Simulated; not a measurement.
Reactions of C4H10ClGa, SMILES `C[CH](C)[Ga]([CH3])[Cl]`.

Gas-phase electronic energies from the program, PBE0-D4/def2-TZVP geometries. CBS: MP2 limit from def2 TZ/QZ plus the TZ coupled-cluster correction, frozen cores. This one scheme is used for every species, atoms too. Functionals use def2-TZVPP. B3LYP here is the variant with VWN-RPA as its local correlation; programs differ in this. Open shells (•) are unrestricted, without spin–orbit coupling. Spin–orbit coupling would lower the free atoms: a little for C, Cl; clearly for Ga. Elements past krypton have def2 core potentials. For Ga, I, In outer-core shells are correlated without core-valence functions, so the limit isn't a true one: a few kJ/mol of doubt a bond, and 10 to 20 or more in all where bonds break to atoms. Scalar relativity is left out up to krypton. One conformer a species, not always the lowest.

| reaction | r2SCAN-D4 (kJ/mol) | ωB97X-V (kJ/mol) | B3LYP-D4 (kJ/mol) | CCSD/CBS(def2) (kJ/mol) | CCSD(T)/CBS(def2) (kJ/mol) |
| --- | --- | --- | --- | --- | --- |
| `C[CH](C)[Ga]([CH3])[Cl]` + H₂ → `[CH3][GaH][Cl]` + `CCC` | -39 | -44 | -39 | -38 | -31 |
| `C[CH](C)[Ga]([CH3])[Cl]` + `C=CCC#N` → `[CH3][Ga]([Cl])[C]#N` + `C=CCC(C)C` | -30 | -37 | -29 | -35 | -34 |
| `C[CH](C)[Ga]([CH3])[Cl]` + `O[SiH3]` → `C[CH](C)[Ga]([Cl])[O][SiH3]` + CH₄ | -98 | -96 | -100 | -94 | -94 |
| `C[CH](C)[Ga]([CH3])[Cl]` + `C#N` → `[CH3][Ga]([Cl])[C]#N` + `CCC` | -65 | -68 | -63 | -62 | -59 |
| `C[CH](C)[Ga]([CH3])[Cl]` → `C[CH]C`• + `[CH3][Ga][Cl]`• | 261 | 296 | 267 | 300 | 311 |
| `C[CH](C)[Ga]([CH3])[Cl]` + `[OH][InH2]` → `CC(C)[O][InH2]` + `[CH3][GaH][Cl]` | 47 | 44 | 48 | 55 | 57 |
| `C[CH](C)[Ga]([CH3])[Cl]` + HCl → `[CH3][Ga]([Cl])[Cl]` + `CCC` | -149 | -147 | -145 | -141 | -137 |
| `C[CH](C)[Ga]([CH3])[Cl]` + HI → `[CH3][Ga]([Cl])[I]` + `CCC` | -160 | -156 | -157 | -156 | -153 |
| `C[CH](C)[Ga]([CH3])[Cl]` → 4 C• + Cl• + Ga• + 10 H• | 5948 | 5936 | 5908 | 5866 | 5938 |
| `C[CH](C)[Ga]([CH3])[Cl]` + CH₃OH → `C[O][Ga]([CH3])[Cl]` + `CCC` | -82 | -81 | -79 | -74 | -73 |

Largest T1 diagnostic: 0.017, for `[OH][InH2]`.

Wall-clock times of runs on species here (2 to 18 atoms): PBE0-D4/def2-TZVPP single point (21 runs), 0.05 to 11 s each on 2 to 4 threads, plus one NVIDIA H100 GPU for 4 of the runs; PBE0-D4/def2-TZVP vibrational analysis (18 runs), 0.15 s to 4.1 min each on 2 to 4 threads, plus one NVIDIA H100 GPU for 2 of the runs. They ran on various AMD EPYC and Arm Neoverse processors (where recorded). Some hosts and some GPUs were shared, and the program was a development build.
